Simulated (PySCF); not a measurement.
Dipole moment (D) of eight halogen compounds: PBE beside M06-2X, computed with PySCF for isolated molecules in the bases named; differences from unrounded values. The eight are the first of their class met in an unordered collection, after screening for sound electronic states; none was chosen by its value, except that the dipole had to exceed 0.05 D. Each molecule has one DFT geometry for both levels.

```tsv
molecule	basis	M06-2X	PBE	difference
C₅H₄F₂O, SMILES O=C1C=C(F)C[C@H]1F	def2-TZVP	3.57	3.52	-0.04
C3H3F3, SMILES F[C@H]1CC1(F)F	def2-TZVP	2.33	2.07	-0.26
1,1-difluoro-2-methylprop-1-ene (C4H6F2), SMILES FC(=C(C)C)F	def2-TZVP	1.79	1.49	-0.30
Se(Cl)(OMe) (CH₃ClOSe), SMILES CO[Se]Cl	def2-TZVP	1.83	1.83	0.00
C₄HCl₂F, SMILES C#CC(F)=C(Cl)Cl	def2-TZVP	1.62	1.34	-0.28
C4H2BrCl, SMILES C#C/C=C(/Cl)Br	def2-TZVP	1.01	0.79	-0.22
2-chlorobuta-1,3-diene (C4H5Cl), SMILES C=CC(=C)Cl	def2-TZVP	1.53	1.40	-0.14
C₄H₄Cl₂, SMILES C=C(Cl)/C=C\Cl	def2-TZVP	2.45	2.14	-0.32
```

PBE lies below M06-2X in 7 and above it in 0 of the eight; the mean signed difference is -0.20 and the largest -0.32 D.
